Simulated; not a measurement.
cis-Cu(MeOH)2(tfac)2 (C₁₂H₁₆CuF₆O₆). Total charge 0; doublet. Geometry r2SCAN-D4/def2-SVP, basis def2-TZVP.

| run | HOMO (eV) | LUMO (eV) |
| --- | --- | --- |
| A | -6.81 | -2.78 |
| B | -4.96 | -4.21 |
| C | -5.37 | -4.14 |
| D | -5.05 | -4.33 |

Single mean-field runs in def2-TZVP are fitted with def2-universal-jkfit. Another isomer (doublet) lies 0.16 eV lower at PBE0-D4/def2-TZVP; other spin states weren't run for this one.

HOMO and LUMO are taken over both spins.

Q: The runs used PBE, PBE0, r2SCAN, revPBE. Estimate which is which.

A: A PBE0 (25 % exact exchange); B revPBE (0 % exact exchange); C r2SCAN (0 % exact exchange); D PBE (0 % exact exchange). Exact exchange lowers occupied and raises empty levels; among semilocal functionals meta-GGAs tend to open the gap a little, and such runs are hard to tell apart. The gap grows from 0.72 eV (PBE) to 4.03 eV (PBE0).

Cost: 4 timed runs behind this (inputs of 41 atoms) took 12 to 25 s of wall time each, on one NVIDIA H100 GPU, with 2 threads of AMD EPYC 7R13. The hosts and some GPUs were shared, so the times are rough. The program was a development build.
